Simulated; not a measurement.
Ra2+, 86 electrons, occupied as [Rn].

Calculated with a radial shooting solver on a logarithmic mesh with Libxc functionals: scalar-relativistic Kohn-Sham, SCAN, spin-polarised, spherical densities, finite nucleus; meta-GGA in the generalised Kohn-Sham scheme; Fermi nuclear charge, rms radius 5.7211 fm.

Energy parts (eV):
| part | energy |
|---|---|
| total | -679365.48 |
| kinetic | 784619.13 |
| electron-nucleus | -1706847.32 |
| Hartree | 254768.15 |
| exchange-correlation | -11905.44 |

Orbitals (lengths in bohr, moments of r in powers of bohr; r(max) is where P^2 peaks):
[
 {"orbital": "1s", "occ.": "2", "eigenvalue (eV)": "-104249.7", "r(max)": "0.008783"},
 {"orbital": "2s", "occ.": "2", "eigenvalue (eV)": "-19203.71", "r(max)": "0.05162"},
 {"orbital": "2p", "occ.": "6", "eigenvalue (eV)": "-16185.54", "r(max)": "0.04363"},
 {"orbital": "3s", "occ.": "2", "eigenvalue (eV)": "-4788.121", "r(max)": "0.1457"},
 {"orbital": "3p", "occ.": "6", "eigenvalue (eV)": "-3936.186", "r(max)": "0.1474"},
 {"orbital": "3d", "occ.": "10", "eigenvalue (eV)": "-3142.454", "r(max)": "0.1205"},
 {"orbital": "4s", "occ.": "2", "eigenvalue (eV)": "-1191.842", "r(max)": "0.3259"},
 {"orbital": "4p", "occ.": "6", "eigenvalue (eV)": "-911.9243", "r(max)": "0.3460"},
 {"orbital": "4d", "occ.": "10", "eigenvalue (eV)": "-611.2004", "r(max)": "0.3501"},
 {"orbital": "4f", "occ.": "14", "eigenvalue (eV)": "-287.4250", "r(max)": "0.3084"},
 {"orbital": "5s", "occ.": "2", "eigenvalue (eV)": "-258.3073", "r(max)": "0.6894"},
 {"orbital": "5p", "occ.": "6", "eigenvalue (eV)": "-174.9390", "r(max)": "0.7654"},
 {"orbital": "5d", "occ.": "10", "eigenvalue (eV)": "-82.6597", "r(max)": "0.8780"},
 {"orbital": "6s", "occ.": "2", "eigenvalue (eV)": "-47.9841", "r(max)": "1.520"},
 {"orbital": "6p", "occ.": "6", "eigenvalue (eV)": "-29.1447", "r(max)": "1.822"}
]

The highest occupied level is 6p at -29.145 eV. For comparison, the ionisation energy in NIST's Atomic Spectra Database is 31 eV (theoretical). In exact Kohn-Sham theory the highest level is minus the ionisation energy, but local and semilocal functionals leave it too shallow, through self-interaction and a potential that decays too fast; potentials with the right tail come closer. The density falls to 0.001 e/bohr^3 at r = 3.90 bohr. Summed over all electrons, <r^2> = 57.68 bohr^2, which gives a Langevin (diamagnetic) susceptibility term of -45.7 x 10^-6 cm^3/mol. The electron density at the nucleus is 4.846e+06 e/bohr^3 (large components only).

Beside tabulated values, note that scalar-relativistic runs lack spin-orbit coupling.

Timing: the run behind this took 0.38 s of wall time on one thread (processor not recorded).
